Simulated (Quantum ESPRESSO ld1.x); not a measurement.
Values are calculated unless marked as measured or tabulated.
Cf I, 98 electrons, occupied as [Rn] 5f10 7s2. Level of theory: scalar-relativistic Kohn-Sham, revPBE, spin-unpolarised, spherical densities, point nucleus (ld1.x of Quantum ESPRESSO 7.5).

Normalised radial functions P(r) = r R(r), r in bohr:

r              5p       5d       6s
0.002557   0.0311   0.0004   0.1305
0.003001   0.0397   0.0007   0.1369
0.003549   0.0512   0.0010   0.1417
0.004165   0.0650   0.0016   0.1440
0.004888   0.0822   0.0024   0.1431
0.005736   0.1033   0.0036   0.1380
0.006731   0.1290   0.0055   0.1277
0.007899   0.1598   0.0082   0.1113
0.00927    0.1960   0.0123   0.0877
0.01088    0.2373   0.0183   0.0565
0.01287    0.2852   0.0276   0.0155
0.0151     0.3329   0.0403  -0.0304
0.01772    0.3791   0.0584  -0.0804
0.0208     0.4181   0.0833  -0.1305
0.0244     0.4423   0.1170  -0.1745
0.02864    0.4418   0.1612  -0.2045
0.03361    0.4058   0.2171  -0.2117
0.03944    0.3245   0.2841  -0.1877
0.04666    0.1842   0.3632  -0.1237
0.05475    0.0020   0.4394  -0.0278
0.06425   -0.2099   0.5038   0.0895
0.0754    -0.4168   0.5382   0.2042
0.08848   -0.5688   0.5209   0.2827
0.1038    -0.6095   0.4308   0.2905
0.1218    -0.4944   0.2559   0.2055
0.143     -0.2156   0.0035   0.0344
0.1691     0.1991  -0.3065  -0.1886
0.1985     0.5948  -0.5774  -0.3606
0.2329     0.8436  -0.7413  -0.4076
0.2734     0.8206  -0.7243  -0.2809
0.3208     0.4828  -0.4919  -0.0034
0.3765    -0.0959  -0.0725   0.3233
0.4418    -0.7416   0.4414   0.5538
0.5184    -1.2512   0.9199   0.5651
0.6133    -1.4823   1.2511   0.3014
0.7197    -1.3885   1.3348  -0.1333
0.8445    -1.0847   1.2073  -0.5938
0.9911    -0.7163   0.9466  -0.9306
1.163     -0.4006   0.6493  -1.0624
1.365     -0.1886   0.3899  -0.9939
1.602     -0.0737   0.2039  -0.7925
1.88      -0.0235   0.0919  -0.5462
2.223     -0.0055   0.0333  -0.3166
2.609     -0.0011   0.0105  -0.1617
3.062     -0.0001   0.0027  -0.0705
3.593     0.0000   0.0005  -0.0258
4.217     0.0000   0.0001  -0.0078
4.948     0.0000   0.0000  -0.0019
5.807     0.0000   0.0000  -0.0003
6.814     0.0000   0.0000  0.0000
8.061     0.0000   0.0000  0.0000
9.46       0.0000   0.0000  0.0000
11.1       0.0000   0.0000  0.0000
13.03      0.0000   0.0000  0.0000

5p: eigenvalue -262.16 eV, 3 radial nodes at r = 0.0548, 0.157, 0.368 bohr, <r> = 0.667 bohr, 90 % of the charge inside 0.947 bohr. 5d: eigenvalue -126.41 eV, 2 radial nodes at r = 0.143, 0.385 bohr, <r> = 0.773 bohr, 90 % of the charge inside 1.12 bohr. 6s: eigenvalue -56.269 eV, 5 radial nodes at r = 0.0136, 0.0570, 0.147, 0.321, 0.688 bohr, <r> = 1.30 bohr, 90 % of the charge inside 1.85 bohr.

Run time: the run behind this took 0.91 s of wall time on one thread of Intel Xeon at 2.6 GHz. The host was shared, so the time is rough.
